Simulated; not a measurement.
A set of 12 reactions (ligand exchange), with CCSD(T)/CBS values in kJ/mol:

```tsv
reaction	ΔE
`C[Si](O)([SiH3])S` + `C1[SiH2][AsH]1` → `[SiH3][As]1C[SiH2]1` + `C[SiH](O)S`	-46.0
`CC(C)[NH][Hf]([Cl])([Cl])[Cl]` + HBr → `[Cl][Hf]([Cl])([Cl])[Br]` + `CC(C)N`	-73.4
`C=C=C(C)BCl` + `CC(=O)O` → `CC(=O)OBCl` + `C=C=CC`	-61.0
`O[SiH2][CH2][GaH2]` + `N=CO` → `O/C=[N]/[GaH2]` + `C[SiH2]O`	-8.8
`[SiH3]CC1[SiH2][SiH2]1` + `N[SiH](F)Br` → `F[SiH](Br)N[SiH3]` + `CC1[SiH2][SiH2]1`	-59.9
`F[SiH](F)/C=C\[SiH3]` + `CO[SiH](O)Cl` → `CO[SiH](Cl)O[SiH3]` + `C=C[SiH](F)F`	-115.0
`F[SiH2]C(Cl)Br` + `B[SeH]` → `B[Se][SiH2]F` + `ClCBr`	-58.9
`F[SiH](F)[Si](F)(F)F` + NH₃ → `N[Si](F)(F)F` + `F[SiH2]F`	-106.9
`[NH2][Zn][CH2]C=O` + HBr → `[NH2][Zn][Br]` + `CC=O`	-150.0
`C[SiH](O)Cl` + `C=C[SiH](O)O` → `C=C[Si@@H](O)O[Si@@H](C)O` + HCl	-21.3
`[CH3][GeH3]` + `O=CO` → `O=C[O][GeH3]` + CH₄	-51.4
`[SiH3][N]([SiH3])[AlH][Cl]` + `[NH2][SnH]([OH])[F]` → `[NH2][SnH]([F])[O][SiH3]` + `[SiH3][NH][AlH][Cl]`	-46.9
```

Computed with an electronic-structure code on PBE0-D4/def2-TZVP structures; ΔE is electronic, products minus reactants. CCSD(T)/CBS adds triple-zeta CCSD(T) − MP2 to the extrapolated MP2 energy (def2 sets, frozen cores). This one scheme is used for every species. Double bonds are as drawn, so ΔE can hold a change between cis and trans. DFT in def2-TZVPP. B3LYP here is the variant with VWN-RPA as its local correlation; programs differ in this. def2 core potentials past Kr. For As, Br, Ga, Ge, Hf, Se, Sn outer-core shells are correlated without core-valence functions, which leaves a few kJ/mol of doubt a bond. Scalar relativity is left out up to krypton. One conformer a species, not always the lowest. Close contacts that the SMILES don't draw, and that count in the energies: Ga···O 2.24 Å in `O[SiH2][CH2][GaH2]`.

Task: Give the mean, mean absolute and largest difference (level minus CCSD(T)/CBS, kJ/mol) for: PBE-D4, PBE0-D4, B3LYP-D4, ωB97X-V, B2PLYP, r2SCAN, B3LYP, HF/def2-TZVPP, SCS-MP2/def2-TZVPP, HF/def2-QZVPP, MP2/def2-QZVPP, SCS-MP2/def2-QZVPP, MP2/CBS(def2), CCSD/CBS(def2). (An estimate is asked.)

Result: Computed: 
| level | mean | mean absolute | largest |
| --- | --- | --- | --- |
| PBE-D4 | 9.6 | 10.4 | 27.2 |
| PBE0-D4 | 5.3 | 6.2 | 14.0 |
| B3LYP-D4 | 0.6 | 3.8 | -10.6 |
| ωB97X-V | 1.2 | 2.1 | 5.9 |
| B2PLYP | -2.4 | 3.9 | -12.5 |
| r2SCAN | 1.5 | 3.9 | 7.5 |
| B3LYP | -2.3 | 6.0 | -18.0 |
| HF/def2-TZVPP | -16.0 | 16.2 | -36.2 |
| SCS-MP2/def2-TZVPP | -2.4 | 4.0 | -8.2 |
| HF/def2-QZVPP | -17.0 | 17.2 | -37.8 |
| MP2/def2-QZVPP | -0.8 | 3.5 | -9.1 |
| SCS-MP2/def2-QZVPP | -3.2 | 3.5 | -7.4 |
| MP2/CBS(def2) | -0.8 | 3.6 | -9.9 |
| CCSD/CBS(def2) | -2.2 | 2.4 | -6.2 |

The largest T1 diagnostic in the set is 0.016, for `O=CO` (customary mark 0.02).

CCSD(T)/CBS is a level of theory with its own doubt, and the functionals carry their triple-zeta basis error, so these figures describe this set and don't rank the functionals.

Wall-clock times of runs on species here (2 to 18 atoms): PBE-D4/def2-TZVPP single point (47 runs), 0.25 to 12 s each on 2 to 5 threads, plus one NVIDIA H100 GPU for 6 of the runs; wB97X-V/def2-TZVPP single point (47 runs), 0.6 to 16 s each on 2 to 5 threads, plus one NVIDIA H100 GPU for 6 of the runs; MP2/def2-QZVPP single point (33 runs), 3.3 to 36 s each on 2 to 5 threads, plus one NVIDIA H100 GPU for 9 of the runs; PBE0-D4/def2-TZVP vibrational analysis (35 runs), 1.5 s to 4 min each on 2 to 5 threads, plus one NVIDIA H100 GPU for 3 of the runs. They ran on various AMD EPYC, Arm Neoverse and Intel Xeon processors (where recorded). Some hosts and some GPUs were shared, so the times are rough. The program was a development build.
